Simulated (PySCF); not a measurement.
C₄H₇NO₂.
Structure used (GFN2-xTB), in Å, numbered top down from 1:
```
atom  x, y, z in Å
C1    -2.1155   -0.3611    0.3738
O2    -1.1018    0.6205    0.4773
C3    -0.2513    0.6666   -0.6214
O4     0.5824   -0.4563   -0.7216
C5     1.5242   -0.5598    0.3322
C6     2.5891    0.4208    0.2161
N7     3.4080    1.2096    0.1055
H8    -2.6768   -0.3180    1.3042
H9    -2.7784   -0.1428   -0.4705
H10   -1.6876   -1.3594    0.2434
H11   -0.8106    0.6861   -1.5678
H12    0.3357    1.5891   -0.5087
H13    1.0313   -0.4298    1.3077
H14    1.9506   -1.5658    0.2659
```

Four sets of settings were typed for PySCF runs (density fitting) on one GFN2-xTB geometry. Runs with no stated cap are allowed at least 80 cycles.

Question: One run ended without self-consistency. Which?
A. PBE0/aug-cc-pVDZ, fitting basis def2-universal-jkfit
B. PBE0/def2-SVP, DIIS off, at most 67 cycles
C. X3LYP/ANO-RCC-VDZP
D. KT2/pcJ-1, grid level 0, at most 83 cycles

Answer: B. The energy swings between two values 87 Eh apart, cycle after cycle, with a gradient of 1.9e+01 at cycle 67; DIIS was off. Go back to DIIS. Its energy and orbitals aren't self-consistent and shouldn't be used.

The end of its output:
```
cycle  59  E = -63.6069250098  dE =  8.668e+01  |g| = 1.884e+01  |ddm| = 5.552e+01
cycle  60  E = -150.2885154145  dE = -8.668e+01  |g| = 1.473e+01  |ddm| = 5.552e+01
cycle  61  E = -63.6069250098  dE =  8.668e+01  |g| = 1.884e+01  |ddm| = 5.552e+01
cycle  62  E = -150.2885154145  dE = -8.668e+01  |g| = 1.473e+01  |ddm| = 5.552e+01
cycle  63  E = -63.6069250098  dE =  8.668e+01  |g| = 1.884e+01  |ddm| = 5.552e+01
cycle  64  E = -150.2885154145  dE = -8.668e+01  |g| = 1.473e+01  |ddm| = 5.552e+01
cycle  65  E = -63.6069250098  dE =  8.668e+01  |g| = 1.884e+01  |ddm| = 5.552e+01
cycle  66  E = -150.2885154145  dE = -8.668e+01  |g| = 1.473e+01  |ddm| = 5.552e+01
cycle  67  E = -63.6069250098  dE =  8.668e+01  |g| = 1.884e+01  |ddm| = 5.552e+01
SCF not converged, last energy = -63.6069250098
```

The others met their thresholds:

```tsv
settings	basis functions	SCF cycles	E (Eh)	HOMO (eV)	LUMO (eV)	dipole (D)
KT2/pcJ-1, grid level 0, at most 83 cycles	259	11	-367.5637	-6.90	-0.91	3.87
X3LYP/ANO-RCC-VDZP	133	14	-361.7513	-8.17	-0.15	3.85
PBE0/aug-cc-pVDZ, fitting basis def2-universal-jkfit	224	10	-361.4231	-8.42	-0.27	3.98
```

The row «KT2/pcJ-1, grid level 0, at most 83 cycles» carries the error of a grid, fitting basis or threshold typed as a poor one on purpose, so its figures aren't the species' properties at that level. Cycle counts include a coarse-grid stage where the run had one. KT2 was designed for NMR shieldings or shifts; total energies of different functionals aren't comparable. ANO-RCC sets were contracted for a scalar-relativistic Hamiltonian, but ran non-relativistically here.

Run times: 4 timed runs behind this (inputs of 14 atoms; 1 unconverged or failed) lasted 37 to 61 s of wall time each, on one thread of Arm Neoverse N1. Of these: X3LYP/ANO-RCC-VDZP indirect spin-spin coupling, 37 s; KT2/pcJ-1 indirect spin-spin coupling, 39 s; PBE0/aug-cc-pVDZ indirect spin-spin coupling, 61 s. The times give a sense of scale, and aren't a controlled comparison. The hosts were shared with other jobs.
